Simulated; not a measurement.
Reaction (formal exchange of groups at a Te–C bond): `BNC[TeH]` + stibine → `[SbH2][TeH]` + `BNC`

Program: an electronic-structure code. Geometries: PBE0-D4/def2-TZVP. ΔE: electronic, gas phase. CBS: MP2 limit from def2 TZ/QZ plus the TZ coupled-cluster correction, frozen cores. Functionals use def2-TZVPP. def2 core potentials past Kr. For Sb, Te outer-core shells are correlated without core-valence functions, which leaves a few kJ/mol of doubt a bond. One conformer a species, not always the lowest.

Q: Is it downhill or uphill in electronic energy at CCSD(T)/CBS, and by how much? (An estimate is asked.)

A: Computed: Downhill: ΔE = -114.4 kJ/mol.

Q: What do these levels give: ωB97X-V, PBE0, SCS-MP2/def2-TZVPP, MP2/def2-QZVPP, HF/CBS(def2), CCSD/CBS(def2)? (An estimate is asked.)

A: The calculation gave: ωB97X-V -112.0, PBE0 -118.2, SCS-MP2/def2-TZVPP -108.2, MP2/def2-QZVPP -115.6, HF/CBS(def2) -127.8, CCSD/CBS(def2) -117.3 kJ/mol.

Largest T1 diagnostic among the species: 0.014.

From PBE to PBE0 (25 % exact exchange), in def2-TZVPP and without D4, ΔE moves by −4.9 kJ/mol. The D4 term adds +3.2 kJ/mol with B3LYP and +1.8 kJ/mol with PBE0; it sums over pairs of atoms, weighted by their polarisabilities, and B3LYP, whose exchange is more repulsive, gets the larger term.

B3LYP here is the variant with VWN-RPA as its local correlation; programs differ in this.

Wall-clock times of runs on species here (4 to 10 atoms): PBE0-D4/def2-TZVPP single point (4 runs), 0.35 to 2.6 s each; PBE0-D4/def2-TZVP vibrational analysis (3 runs), 3.5 to 47 s each. They ran on 2 to 4 threads of Arm Neoverse V1 or Arm Neoverse V2 (where recorded). Some hosts were shared with other jobs. The program was a development build.
